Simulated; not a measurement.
All-electron atom: Og in [Rn] 5f14 6d10 7s2 7p6 (a chosen configuration; the ground configuration is not known). Calculated with a radial shooting solver on a logarithmic mesh with Libxc functionals: Dirac Kohn-Sham, PBE, spin-unpolarised, spherical densities, point nucleus.

Unscreened Slater integrals over Kohn-Sham orbitals (eV). Large and small components are both included.

\begin{tabular}{lr}
integral & value \\ \hline
F0(7p3/2,7p3/2) & 8.2512 \\
F2(7p3/2,7p3/2) & 4.4332 \\
F0(7p3/2,7p1/2) & 9.4697 \\
G2(7p3/2,7p1/2) & 3.8547 \\
F0(7p3/2,7s1/2) & 9.8274 \\
G1(7p3/2,7s1/2) & 3.6550 \\
F0(7p3/2,6d5/2) & 10.243 \\
F2(7p3/2,6d5/2) & 3.2642 \\
G1(7p3/2,6d5/2) & 1.1331 \\
G3(7p3/2,6d5/2) & 0.97595 \\
F0(7p1/2,7p1/2) & 11.772 \\
F0(7p1/2,7s1/2) & 12.606 \\
G1(7p1/2,7s1/2) & 8.4936 \\
F0(7p1/2,6d5/2) & 13.708 \\
G3(7p1/2,6d5/2) & 3.2361 \\
F0(7s1/2,7s1/2) & 13.697 \\
F0(7s1/2,6d5/2) & 15.280 \\
G2(7s1/2,6d5/2) & 5.4572 \\
F0(6d5/2,6d5/2) & 18.218 \\
F2(6d5/2,6d5/2) & 9.8290 \\
F4(6d5/2,6d5/2) & 6.6881 \\
\end{tabular}

Time and hardware: the run behind this took 6.7 s on one thread (processor not recorded).
